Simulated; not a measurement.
Neutral rutherfordium, configuration [Rn] 5f14 6d2 7s2 (the NIST ground configuration). Method: Dirac Kohn-Sham, BLYP, spin-unpolarised, spherical densities, finite nucleus; open shells fill j = l - 1/2 first; Fermi nuclear charge, rms radius 5.95 fm (estimated from 0.836 A^(1/3) + 0.57 fm); computed with a radial shooting solver on a logarithmic mesh with Libxc functionals.

Unscreened Slater integrals over Kohn-Sham orbitals (eV). Large and small components are both included. Empty in this configuration: 6d5/2.

integral,value
"F0(6d3/2,6d3/2)",9.1899
"F2(6d3/2,6d3/2)",4.5333
"F0(6d3/2,7s1/2)",8.0343
"G2(6d3/2,7s1/2)",3.2196
"F0(6d3/2,5f7/2)",12.108
"F2(6d3/2,5f7/2)",3.2508
"G3(6d3/2,5f7/2)",1.2001
"G5(6d3/2,5f7/2)",0.90515
"F0(6d3/2,5f5/2)",12.148
"F2(6d3/2,5f5/2)",3.1492
"G1(6d3/2,5f5/2)",1.4285
"G3(6d3/2,5f5/2)",1.1002
"F0(6d3/2,6d5/2)",8.6037
"F2(6d3/2,6d5/2)",4.1764
"G2(6d3/2,6d5/2)",4.1550
"G4(6d3/2,6d5/2)",2.6575
"F0(7s1/2,7s1/2)",7.4081
"F0(7s1/2,5f7/2)",9.5220
"G3(7s1/2,5f7/2)",0.41582
"F0(7s1/2,5f5/2)",9.5424
"G3(7s1/2,5f5/2)",0.38948
"F0(7s1/2,6d5/2)",7.6544
"G2(7s1/2,6d5/2)",3.3239
"F0(5f7/2,5f7/2)",25.788
"F2(5f7/2,5f7/2)",12.791
"F4(5f7/2,5f7/2)",8.3749
"F6(5f7/2,5f7/2)",6.1619
"F0(5f7/2,5f5/2)",26.189
"F2(5f7/2,5f5/2)",13.002
"F4(5f7/2,5f5/2)",8.5195
"G2(5f7/2,5f5/2)",12.974
"G4(5f7/2,5f5/2)",8.5047
"G6(5f7/2,5f5/2)",6.2609
"F0(5f7/2,6d5/2)",10.906
"F2(5f7/2,6d5/2)",2.6170
"F4(5f7/2,6d5/2)",1.2330
"G1(5f7/2,6d5/2)",1.1516
"G3(5f7/2,6d5/2)",0.88329
"G5(5f7/2,6d5/2)",0.66995
"F0(5f5/2,5f5/2)",26.609
"F2(5f5/2,5f5/2)",13.235
"F4(5f5/2,5f5/2)",8.6829
"F0(5f5/2,6d5/2)",10.936
"F2(5f5/2,6d5/2)",2.5279
"F4(5f5/2,6d5/2)",1.1687
"G1(5f5/2,6d5/2)",1.0218
"G3(5f5/2,6d5/2)",0.80472
"G5(5f5/2,6d5/2)",0.61585
"F0(6d5/2,6d5/2)",8.1053
"F2(6d5/2,6d5/2)",3.9204
"F4(6d5/2,6d5/2)",2.4953

Timing: the run behind this took 0.21 s of wall time on one thread (processor not recorded).
